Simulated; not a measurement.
Reactions of `C=C(O)B(O)O`.

Computed with an electronic-structure code on PBE0-D4/def2-TZVP structures; ΔE is electronic, products minus reactants. CBS: MP2 limit from def2 TZ/QZ plus the TZ coupled-cluster correction, frozen cores. This one scheme is used for every species. DFT in def2-TZVPP. For Ga outer-core shells are correlated without core-valence functions, which leaves a few kJ/mol of doubt a bond. Scalar relativity is left out up to krypton. Each species was taken in one conformer, which may not be the lowest. Close contacts that the SMILES don't draw, and that count in the energies: O···B 1.68 Å in `BCO`.

| reaction | r2SCAN-D4 (kJ/mol) | B2PLYP (kJ/mol) |
| --- | --- | --- |
| `C=C(O)B(O)O` + CH₃NH₂ → `C=C(O)NC` + `OBO` | 25 | 28 |
| `C=C(O)B(O)O` + H₂O → `C=C(O)O` + `OBO` | 52 | 55 |
| `C=C(O)B(O)O` + `BCO` → `OCB(O)O` + `BC(=C)O` | -9 | -17 |
| `C=C(O)B(O)O` + `O=[CH][GaH2]` → `O=CB(O)O` + `C=[C](O)[GaH2]` | 3 | -1 |

Give the CCSD(T)/CBS values in the same order. (Estimate.)

The calculation gave: 34, 67, -15, -5 kJ/mol.

Largest T1 diagnostic: 0.017, for `O=[CH][GaH2]`.

Wall times of runs on species here (3 to 12 atoms): PBE0-D4/def2-TZVPP single point (12 runs), 0.2 to 15 s each; PBE0-D4/def2-TZVP vibrational analysis (10 runs), 0.8 s to 6.5 min each. They ran on 2 to 4 threads of various AMD EPYC, Arm Neoverse and Intel Xeon processors (where recorded). Some hosts were shared, and the program was a development build.
